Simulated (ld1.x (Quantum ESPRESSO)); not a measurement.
# Pseudopotential generation for ytterbium: ultrasoft, PBEsol, scalar-relativistic.

```
Element                 : Yb
Generator               : ld1.x (Quantum ESPRESSO) 7.5
Type                    : ultrasoft
Functional              : PBEsol
Relativity              : scalar-relativistic
Frozen core             : [Kr] 4d10 5s2
Valence charge          : 22
Reference configuration : 4f13 5p6 5d1 6s2 6p0
Partial waves           : 6s (bound): rcut 2.50, rcutus 3.10 bohr; 6s channel at 0.05 Ry: rcut 2.50, rcutus 3.10 bohr; 5p (bound): rcut 1.85, rcutus 2.05 bohr; 6p (bound, empty): rcut 1.85, rcutus 2.05 bohr; 5d (bound): rcut 2.45, rcutus 2.60 bohr; 5d channel at 0.3 Ry: rcut 2.45, rcutus 2.60 bohr; 4f (bound): rcut 0.80, rcutus 0.90 bohr; 4f channel at 1.55 Ry: rcut 0.80, rcutus 0.90 bohr
Local potential         : all-electron potential smoothed inside 2.80 bohr (lloc = -1)
Core correction         : Bessel-smoothed model core inside 0.65 bohr
Augmentation charge     : PSQ, radius 0.70 bohr
```

All-electron outer shells of the reference configuration (PBEsol, scalar-relativistic, ld1.x):

| shell | level (eV) | outermost node (bohr) | outermost maximum (bohr) |
| --- | --- | --- | --- |
| 4d | -185.27 | 0.24 | 0.49 |
| 5s | -59.37 | 0.58 | 1.07 |
| 5p | -31.04 | 0.62 | 1.21 |
| 4f | -9.64 | – | 0.48 |
| 6s | -4.59 | 1.44 | 3.08 |
| 5d | -1.88 | 0.70 | 1.85 |
| 6p | -1.32 | 1.76 | 4.32 |

Calculated quality:

```
Cutoffs needed                            : 260 Ry and over 300 Ry (the cutoffs (Ry, on a coarse ladder) from which the occupation-weighted sum of valence levels, in a spherical-Bessel basis at the reference potential, stays within 10 and 1 mRy of its value at 400 Ry)
Ghost test                                : no extra level below or beside the all-electron valence levels (s, p, d, f tested) (spherical-Bessel basis up to 400 Ry, 20 bohr box)
Configuration tests                       : test run stopped at test 1 of 7 (negative rho)
Lowest eigenvalue of the overlap operator : 0.15 (p channel)
Density cutoff estimated by the generator : 1143 Ry
```

Generation and tests took about 2.5 s on one core of a shared server CPU.
